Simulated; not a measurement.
The numbers below are computed, except where a source is named.
The thulium ion Tm21+, configuration [Kr] 4d10 4f2 (the NIST ground configuration). Level of theory: scalar-relativistic Kohn-Sham, RPBE, spin-polarised, spherical densities, finite nucleus; open shells are filled with parallel spins first (spin-orbit coupling, left out, can overturn this in heavy ions); Fermi nuclear charge, rms radius 5.2256 fm (a radial shooting solver on a logarithmic mesh with Libxc functionals).

Local quantities along the radius. ELF = 1/(1 + alpha^2) is the electron localisation function; alpha = (tau - tau_W)/tau_unif compares the Pauli kinetic energy density with that of the uniform gas (summed over spins); r v_xc is r times the local exchange-correlation potential of spin up (hartree bohr); 4 pi r^2 rho is in e/bohr. tau is taken from the large components.

r (bohr)	ELF	alpha	r v_xc	4 pi r^2 rho
0.001198	0.999	0.02429	-0.1377	7.528
0.001351	0.999	0.02486	-0.1451	9.069
0.001535	0.999	0.02564	-0.1543	11.03
0.001731	0.999	0.02655	-0.1643	13.21
0.001967	0.999	0.02777	-0.1763	15.94
0.002218	0.999	0.02918	-0.1889	18.94
0.002501	0.999	0.03092	-0.2029	22.41
0.002842	0.999	0.03320	-0.2193	26.66
0.003205	0.999	0.03586	-0.2360	31.19
0.003642	0.998	0.03940	-0.2554	36.61
0.004107	0.998	0.04356	-0.2749	42.24
0.004668	0.998	0.04920	-0.2969	48.75
0.005263	0.997	0.05598	-0.3187	55.23
0.005981	0.996	0.06539	-0.3429	62.39
0.006744	0.994	0.07704	-0.3662	69.11
0.007604	0.992	0.09253	-0.3896	75.57
0.008642	0.987	0.1151	-0.4144	81.84
0.009744	0.980	0.1446	-0.4368	86.77
0.01107	0.965	0.1891	-0.4592	90.67
0.01249	0.942	0.2491	-0.4780	92.75
0.01419	0.895	0.3418	-0.4951	93.17
0.016	0.821	0.4670	-0.5079	91.95
0.01819	0.701	0.6535	-0.5178	89.33
0.0205	0.564	0.8801	-0.5241	86.33
0.02312	0.438	1.133	-0.5291	83.71
0.02628	0.352	1.355	-0.5374	82.51
0.02963	0.329	1.429	-0.5560	83.88
0.03367	0.364	1.323	-0.5959	88.65
0.03796	0.447	1.112	-0.6519	96.10
0.04315	0.565	0.8778	-0.7211	106.1
0.04865	0.663	0.7124	-0.7842	115.4
0.05529	0.727	0.6130	-0.8412	122.8
0.06234	0.740	0.5929	-0.8802	125.1
0.07029	0.703	0.6493	-0.9023	122.2
0.07989	0.604	0.8102	-0.9067	114.2
0.09007	0.474	1.054	-0.8981	105.0
0.1024	0.368	1.310	-0.8927	97.73
0.1154	0.354	1.352	-0.9210	96.23
0.1312	0.438	1.133	-1.004	100.8
0.1479	0.572	0.8642	-1.102	107.7
0.1681	0.692	0.6664	-1.187	111.9
0.1895	0.741	0.5917	-1.227	107.8
0.2137	0.713	0.6350	-1.217	94.70
0.2429	0.561	0.8843	-1.151	74.74
0.2739	0.335	1.409	-1.055	57.43
0.3113	0.218	1.892	-0.9883	47.15
0.3509	0.297	1.540	-1.094	46.57
0.3989	0.540	0.9227	-1.245	51.24
0.4497	0.717	0.6279	-1.349	54.10
0.5111	0.781	0.5291	-1.389	50.63
0.5763	0.769	0.5482	-1.345	41.11
0.6498	0.696	0.6603	-1.226	28.66
0.7385	0.535	0.9314	-1.019	16.37
0.8327	0.318	1.464	-0.7674	8.155
0.9464	0.119	2.719	-0.5907	3.209
1.067	0.032	5.530	-0.6940	1.111
1.213	0.005	13.66	-0.5801	0.2870
1.367	0.001	36.85	-0.3744	0.06430
1.554	0.000	123.9	-0.2159	0.01006
1.752	0.000	447.6	-0.1184	0.001360

On this mesh the ELF has minima near r = 0.030, 0.12, 0.31 bohr, which separate the shells, and maxima near 0.062 (0.74), 0.19 (0.74), 0.51 (0.78).

Time and hardware: the run behind this took 0.21 s of wall time on one thread (processor not recorded).
